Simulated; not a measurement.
Someone proposes this structure and relaxes it. O2Ti, start arrangement: zigzag chain, atoms in the order O-O-Ti.

```xyz
3

O     -0.2964     0.0000    -1.5471
O      0.5927     0.0000     0.0000
Ti    -0.2964     0.0000     1.5471
```
Charge 0, spin multiplicity 1.

Q: What does the optimisation end at, by PBE/def2-TZVP, restricted as run?

A: After 8 energy evaluations the energy has fallen by 83.3 kcal/mol and the atoms rearrange to a network that is planar, 3 bonds (2 O with 2 neighbours, 1 Ti with 2 neighbours). Against the start: Newly counted as bonds: O1–O2 (1.78 → 1.46 Å), O1–Ti3 (3.09 → 1.79 Å). The end point (C2v): minimum.

Final geometry:
Bonds (Å): O1–O2 1.463, O1–Ti3 1.787, O2–Ti3 1.787; angles (°): O2–O1–Ti3 65.8, O1–O2–Ti3 65.8, O1–Ti3–O2 48.3.

Another start of this set ends 105.6 kcal/mol lower at this level (a bent chain O–Ti–O; C2v). The multiplicity was held at 1; other spin states were not compared, and one may lie lower. Bonds are judged by distance (1.2 times the sum of covalent radii, 1.32 for bridging hydrogen, 1.5 where pieces are held stiffly; atoms across a flat four-ring of two O, N, S or halogen bridges, and doubly bridged s-block atoms, are not joined).
